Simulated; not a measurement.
Values are calculated unless marked as measured or tabulated.
Isoelectronic series with 26 electrons, each ion in its NIST ground configuration. Code: a radial shooting solver on a logarithmic mesh with Libxc functionals. Model: scalar-relativistic Kohn-Sham, r2SCAN, spin-polarised, spherical densities, finite nucleus; open shells are filled with parallel spins first (spin-orbit coupling, left out, can overturn this in heavy ions); meta-GGA in the generalised Kohn-Sham scheme; Fermi nuclear charge, rms radius of each element as measured or else 0.836 A^(1/3) + 0.57 fm. Total energies (hartree) and mean radii <r> (bohr) (* marks an orbital that is empty in some or all of the ions):

ion    configuration  E (hartree)  3d down  4s down*  4s up*   3d up
Fe      [Ar] 3d6 4s2  -1272.81178    1.247     3.157   2.887   1.101
Se8+        [Ar] 3d8  -2408.36025   0.5746     1.358   1.347  0.5698
Mo16+       [Ar] 3d8  -3939.12372   0.3893    0.9000  0.8959  0.3875
Sn24+       [Ar] 3d8  -5877.37754   0.2969    0.6765  0.6745  0.2960
Ce32+       [Ar] 3d8   -8241.4940   0.2404    0.5409  0.5397  0.2398
Dy40+       [Ar] 3d8  -11055.7075   0.2019    0.4488  0.4480  0.2015
W48+        [Ar] 3d8  -14351.7712   0.1740    0.3815  0.3810  0.1737
Pb56+       [Ar] 3d8  -18171.1870   0.1526    0.3298  0.3294  0.1524
Th64+       [Ar] 3d8  -22568.6624   0.1358    0.2885  0.2881  0.1356
Cf72+       [Ar] 3d8  -27620.4029   0.1222    0.2543  0.2541  0.1221
Sg80+       [Ar] 3d8  -33430.7017   0.1109    0.2253  0.2251  0.1108

3d down drops below 4s down between Fe and Se8+.

Cost: 11 timed runs behind this took 0.16 to 0.23 s of wall time each (median 0.18 s), on one thread (processor not recorded).
